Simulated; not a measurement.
`BC1O[AsH][SiH2]1` + `C1N[SiH2]1` → `BN1C[SiH2]1` + `C1O[AsH][SiH2]1`  (ligand exchange at a B–C bond)

Program: an electronic-structure code. Geometries: PBE0-D4/def2-TZVP. ΔE: electronic, gas phase. CBS: MP2 limit from def2 TZ/QZ plus the TZ coupled-cluster correction, frozen cores. Functionals use def2-TZVPP. For As outer-core shells are correlated without core-valence functions, which leaves a few kJ/mol of doubt a bond. Scalar relativity is left out up to krypton.

Question: Is it downhill or uphill in electronic energy at CCSD(T)/CBS, and by how much? (Estimate.)

Answer: The calculation gave: Downhill: ΔE = -119.7 kJ/mol.

Question: What do these levels give: PBE-D4, r2SCAN-D4, PBE0-D4, ωB97X-V, ωB97M-V, PBE, r2SCAN, CCSD(T)/def2-TZVPP, HF/def2-QZVPP, MP2/def2-QZVPP, MP2/CBS(def2), CCSD/CBS(def2)? (An estimate is asked.)

Answer: Computed: PBE-D4 -109.0, r2SCAN-D4 -114.0, PBE0-D4 -113.4, ωB97X-V -122.3, ωB97M-V -118.7, PBE -111.2, r2SCAN -114.5, CCSD(T)/def2-TZVPP -121.1, HF/def2-QZVPP -146.0, MP2/def2-QZVPP -121.5, MP2/CBS(def2) -120.8, CCSD/CBS(def2) -124.0 kJ/mol.

Largest T1 diagnostic among the species: 0.014.

In def2-TZVPP, CCSD(T) changes the Hartree–Fock value by +24.6 kJ/mol (the triples alone add +4.3 kJ/mol) and MP2 changes it by +23.5 kJ/mol. The D4 term adds +3.6 kJ/mol with B3LYP and +1.9 kJ/mol with PBE0; it sums over pairs of atoms, weighted by their polarisabilities, and B3LYP, whose exchange is more repulsive, gets the larger term.

B3LYP here is the variant with VWN-RPA as its local correlation; programs differ in this.

Wall-clock times of runs on species here (8 to 11 atoms): PBE-D4/def2-TZVPP single point (4 runs), 1.9 to 2.9 s each on 2 to 4 threads; PBE0-D4/def2-TZVP vibrational analysis (2 runs), 72 s to 1.9 min each on 2 threads. They ran on various AMD EPYC, Arm Neoverse and Intel Xeon processors. The hosts were shared, so the times are rough. The program was a development build.
